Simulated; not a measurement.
Reactions of C2H9AlSi2 (`C[SiH2][SiH]1[CH2][AlH]1`).

Program: an electronic-structure code. Geometries: PBE0-D4/def2-TZVP. ΔE: electronic, gas phase. CCSD(T)/CBS adds triple-zeta CCSD(T) − MP2 to the extrapolated MP2 energy (def2 sets, frozen cores). This one scheme is used for every species. DFT in def2-TZVPP. B3LYP here is the variant with VWN-RPA as its local correlation; programs differ in this. Elements past krypton have def2 core potentials. For Ge, Sn outer-core shells are correlated without core-valence functions, which leaves a few kJ/mol of doubt a bond. Scalar relativity is left out up to krypton. One conformer a species, not always the lowest. Close contacts that the SMILES don't draw, and that count in the energies: Cl···Al 2.46 Å in `C[SiH2][AlH][CH2]Cl`.

```tsv
reaction	B3LYP-D4 (kJ/mol)	PBE-D4 (kJ/mol)	CCSD/CBS(def2) (kJ/mol)	ωB97M-V (kJ/mol)	CCSD(T)/CBS(def2) (kJ/mol)
`C[SiH2][SiH]1[CH2][AlH]1` + `C#CSS` → `C#CSS[SiH2]C` + `[CH2]1[AlH][SiH2]1`	-49	-40	-51	-53	-50
`C[SiH2][SiH]1[CH2][AlH]1` + SiH₄ → `[SiH3][SiH]1[CH2][AlH]1` + `C[SiH3]`	0	-1	-1	-1	-1
`C[SiH2][SiH]1[CH2][AlH]1` + `[CH3][Ge]([NH2])([OH])[Cl]` → `C[O][Ge]([CH3])([NH2])[Cl]` + `[SiH3][SiH]1[CH2][AlH]1`	89	94	96	95	96
`C[SiH2][SiH]1[CH2][AlH]1` + `[SH][SnH]([Cl])[Cl]` → `C[S][SnH]([Cl])[Cl]` + `[SiH3][SiH]1[CH2][AlH]1`	43	42	46	46	44
`C[SiH2][SiH]1[CH2][AlH]1` + `FCCl` → `C[SiH2]C(F)Cl` + `[CH2]1[AlH][SiH2]1`	27	38	27	21	29
`C[SiH2][SiH]1[CH2][AlH]1` + `CN[SiH3]` → `C[SiH2]N(C)[SiH3]` + `[CH2]1[AlH][SiH2]1`	-44	-26	-47	-49	-45
`C[SiH2][SiH]1[CH2][AlH]1` + `[AlH2][CH2]Cl` → `C[SiH2][AlH][CH2]Cl` + `[CH2]1[AlH][SiH2]1`	-7	-12	-7	-9	-8
```

Largest T1 diagnostic: 0.014, for `[SiH3][SiH]1[CH2][AlH]1`.

Wall times of runs on species here (5 to 16 atoms): PBE-D4/def2-TZVPP single point (17 runs), 0.6 to 13 s each on 2 to 4 threads, plus one NVIDIA H100 GPU for 3 of the runs; PBE0-D4/def2-TZVP vibrational analysis (11 runs), 9 s to 3.8 min each on 2 to 4 threads, plus one NVIDIA H100 GPU for 2 of the runs. They ran on various AMD EPYC and Arm Neoverse processors (where recorded). Some hosts and some GPUs were shared with other jobs. The program was a development build.
